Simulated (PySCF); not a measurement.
# Nuclear quadrupole coupling in `C=C[CH2][GeH2][Se][GeH3]`

Compound: C3H10Ge2Se.
Structure used (PBE0-D3(BJ)/def2-SVP), in Å, numbered top down from 1:
```xyz
16
C3H10Ge2Se angstrom
C     -3.234    0.398    0.086
C     -1.994    0.224    0.555
C     -0.902   -0.507   -0.146
Ge     0.306    0.781   -1.019
Se     2.139   -0.314   -2.028
Ge     3.326   -0.730   -0.040
H     -3.975    0.977    0.641
H     -3.552   -0.037   -0.868
H     -1.727    0.686    1.514
H     -0.297   -1.113    0.546
H     -1.285   -1.171   -0.936
H     -0.430    1.495   -2.166
H      0.830    1.805    0.010
H      4.663   -1.355   -0.469
H      2.555   -1.709    0.866
H      3.560    0.588    0.721
```

Field gradients from the PBE0/pcSseg-1 density (PySCF, non-relativistic), principal values in atomic units, ordered |Vxx| ≤ |Vyy| ≤ |Vzz|:

| atom | Vxx | Vyy | Vzz |
| --- | --- | --- | --- |
| Ge4 | -0.5887 | -0.7479 | 1.3366 |
| Ge6 | -0.5872 | -0.6565 | 1.2437 |

Problem. Find the asymmetry η = (Vxx − Vyy)/Vzz and the couplings χ = eQV/h (234.96 MHz × Q in barn × V in au), with Q(73Ge) = −0.196 b.

Solution. 
```tsv
atom	environment	nucleus	η	χzz (MHz)	χxx (MHz)	χyy (MHz)
Ge4	germanium bonded to C, Se and 2 H	73Ge	0.12	-61.55	27.11	34.44
Ge6	germanium bonded to Se and 3 H	73Ge	0.06	-57.28	27.04	30.23
```

The tensor is traceless: Vxx + Vyy + Vzz = 0.

Problem. What is Vzz at Ge6 in SI units (1 au = 9.71736 × 10²¹ V/m²)?

Solution. 1.2437 au = 12.085 × 10²¹ V/m².

Problem. And the gradient at the other heavy atoms, for which no coupling is worked out here?

Solution. 
```csv
atom,environment,Vzz (au),η
C1,terminal =CH2 carbon,0.264,0.46
C2,alkene CH carbon,0.316,0.59
C3,sp3 carbon bound to germanium,-0.050,0.72
Se5,selenium bonded to 2 Ge,-4.367,0.39
```

Were the hydrogens deuterons (Q(2H) = 0.00286 b), χzz would run from 88 kHz (H13, H15 and H16) to 207 kHz (H7).

The structure is a single PBE0-D3(BJ)/def2-SVP conformer in the gas phase; no vibrational or solvent corrections. The calculation is non-relativistic, for germanium and selenium too. With a basis this small, the couplings can be 20 % off.

Cost: the PBE0/pcSseg-1 NMR shielding run behind this (16 atoms in its input) took 64 s of wall time on one thread (processor not recorded).
